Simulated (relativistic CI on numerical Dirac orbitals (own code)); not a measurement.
One change at a time: Ac LXXXI

Base calculation: Dirac-Coulomb-Breit CI, KLI orbitals optimised for each configuration, a model potential for QED, unscaled Slater integrals.

CI space (outside the closed core 1s2): 2s²2p⁵, 2s2p⁶, 2s²2p⁴3s, 2s²2p⁴3p, 2p⁶3s, 2s²2p⁴3d, 2p⁶3p, 2p⁶3d, 2s2p⁵3s, 2s2p⁵3p, 2s2p⁵3d, 2s²2p⁴4s, 2s²2p⁴4p, 2s²2p⁴4d, 2s²2p⁴4f, 2s²2p³3s², 2s²2p³3s3p, 2s²2p⁴5s, 2s²2p³3s3d, 2s²2p⁴5p, 2s²2p³3p², 2s²2p⁴5d, 2s²2p⁴5f, 2s²2p⁴5g, 2s2p⁵4s, 2s²2p³3p3d, 2s2p⁵4p, 2s2p⁵4d, 2s2p⁴3s², 2s2p⁵4f, 2s²2p³3d², 2s2p⁴3s3p, 2s2p⁴3s3d, 2s2p⁴3p², 2s2p⁴3p3d, 2s2p⁵5s. Levels of other configurations are missing.

The lowest level and the first level of each name with at least 55 % of one term (blank where a level has no safe partner in the second run):

| Level | Base (eV) | Shift (eV) |
| --- | --- | --- |
| 2s²2p⁵ ²P°3/2 | 0.0 | 0.0 |
| 2s²2p⁵ ²P°1/2 | 3327.8 | -0.8 |
| 2s2p⁶ ²S1/2 | 3977.0 | +0.1 |
| 2s²2p⁴3s ⁴P5/2 | 12239.2 | -0.3 |
| 2s²2p⁴3s ²P3/2 | 12253.7 | -0.3 |
| 2s²2p⁴3s ²S1/2 | 12326.2 | +1.4 |
| 2s²2p⁴3p ²P°1/2 | 12507.1 | +1.2 |
| 2s²2p⁴3p ⁴D°7/2 | 13370.6 | -0.8 |
| 2s²2p⁴3d ²D3/2 | 13640.5 | +0.8 |
| 2s²2p⁴3d ⁴F9/2 | 13765.0 | -1.4 |
| 2s²2p⁴3d ²P1/2 | 13783.7 | -1.6 |
| 2s²2p⁴3s ⁴P3/2 | 15587.2 | -0.2 |
| 2s²2p⁴3s ²P1/2 | 15599.8 | -0.4 |
| 2s²2p⁴3s ²D5/2 | 15606.3 | -0.5 |
| 2s²2p⁴3s ²D3/2 | 15615.4 | -0.2 |
| 2s2p⁵3s ⁴P°5/2 | 16143.6 | -0.2 |
| 2s2p⁵3s ²P°3/2 | 16180.8 | -0.9 |
| 2s2p⁵3s ²P°1/2 | 16266.9 | +0.3 |
| 2s2p⁵3p ²D3/2 | 16448.5 | -1.3 |
| 2s²2p⁴3p ²F°7/2 | 16733.7 | -1.1 |
| 2s²2p⁴3d ⁴D1/2 | 16896.3 | -1.5 |
| 2s²2p⁴3d ⁴F5/2 | 16914.3 | -1.8 |

At this charge energies of transitions that change n are usually good to better than 1 %, and those within a shell (Δn = 0) to a few per cent.

(1) One thing was changed in a second run, which moved the levels as shown. Which?
A. valence Slater integrals scaled by 0.9
B. configuration mixing switched off
C. Breit term removed
D. QED terms removed

## Answers

(1) B. Configuration mixing switched off. Without mixing, levels that were pushed by configurations of the same parity and J return to their single-configuration places.

LS names give the leading component of a level, which can be under half, so a name can repeat, a term be missing and a line seem to break the LS rules.

Of two timed runs behind this, the shorter needed 2.8 s of wall time and the longer 2.9 s, on one thread (processor not recorded).
